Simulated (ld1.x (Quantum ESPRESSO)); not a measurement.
# Logarithmic derivatives: Fr, TM

Fr, norm-conserving Troullier–Martins (Kleinman–Bylander form), made with ld1.x (Quantum ESPRESSO) 7.5 (PBE, fully relativistic). Core [Xe] 4f14 5d10, reference 6s2 6p6 6d0 7s0.75 7p0.25. Waves: 6p (bound): rc 3.80 bohr; 6d (bound, empty): rc 4.20 bohr; 6s (bound): rc 1.95 bohr. Local part: the s channel. Core correction: Bessel-smoothed model core inside 1.35 bohr.

Open shells are filled in proportion to 2j + 1 (rel_dist='average').

Occupied shells without a wave of their own: 7p, 7s. They enter only through the test configuration that unscreens the potential, and ld1.x also counts them in the model core charge.

The phase is arctan(r·u′/u) with u = r·R(r), unwrapped; energies in Ry, scanned from -4 to 5 Ry. A pole is an energy at which the radial function vanishes at the test radius. The pseudo phase is shifted by a multiple of π to meet the all-electron one at the reference energy, and phase errors are pseudo minus all-electron; the curves can meet again beyond the range given. Levels narrower than the energy grid can be missing from the lists of poles. n/a: not evaluated, since a narrow level or a reset projector energy made the automatic matching unsafe.

| channel | radius (bohr) | reference energy (Ry) | poles, all-electron | poles, pseudo | unbroken range about the reference energy with phases within 0.05 rad | phase error 1 Ry above the reference energy (rad) |
| --- | --- | --- | --- | --- | --- | --- |
| s | 4.55 | -2.10 | 0.66, 3.84 | 0.58, 3.54 | n/a | n/a |
| p1/2 | 4.55 | -1.17 | -1.15, 1.20, 4.53 | -1.20, 1.09, 4.39 | not even at the reference energy | -0.070 |
| p3/2 | 4.55 | -0.84 | -0.78, 1.52 | -0.83, 1.33, 4.32 | not even at the reference energy | -0.202 |
| d3/2 | 4.55 | -0.04 | 0.38, 2.72 | 0.33, 2.49 | not even at the reference energy | -0.072 |
| d5/2 | 4.55 | -0.03 | 0.43, 2.81 | 0.38, 2.53 | not even at the reference energy | -0.063 |

A Bessel basis up to 400 Ry misses an occupied level by 0.07 Ry, so cutoffs and ghosts were not judged. The potential misses its own reference levels by up to 0.8 eV. ld1.x takes every shell without a wave as core, so the model core holds the 7p, 7s electrons as well and exchange and correlation see them twice. This cancels in the reference configuration, but the file is broken for other ones, and its errors say nothing about a proper core correction.

Phases in the p1/2 channel:

```
E (Ry)  all-electron  pseudo
 -4.00         1.457   1.456
 -3.76         1.453   1.452
 -3.52         1.449   1.448
 -3.28         1.444   1.443
 -3.04         1.438   1.437
 -2.80         1.432   1.431
 -2.56         1.425   1.423
 -2.32         1.416   1.414
 -2.08         1.405   1.402
 -1.84         1.390   1.387
 -1.60         1.369   1.364
 -1.36         1.322   1.298
 -1.12        -1.661  -1.719
 -0.88        -1.790  -1.802
 -0.64        -1.849  -1.863
 -0.40        -1.933  -1.960
 -0.16        -2.107  -2.181
  0.08        -2.665  -2.976
  0.32        -3.950  -4.157
  0.56        -4.431  -4.498
  0.80        -4.591  -4.627
  1.04        -4.673  -4.700
  1.28        -4.729  -4.754
  1.52        -4.776  -4.804
  1.76        -4.825  -4.864
  2.00        -4.889  -4.955
  2.24        -4.998  -5.154
  2.48        -5.278  -5.945
  2.72        -6.459  -7.254
  2.96        -7.399  -7.576
  3.20        -7.621  -7.690
  3.44        -7.712  -7.749
  3.68        -7.762  -7.787
  3.92        -7.796  -7.814
  4.16        -7.822  -7.836
  4.40        -7.843  -7.855
  4.64        -7.862  -7.872
  4.88        -7.880  -7.890
```

Timing: the calculation behind this needed 6.2 s of wall time on one thread (processor not recorded).
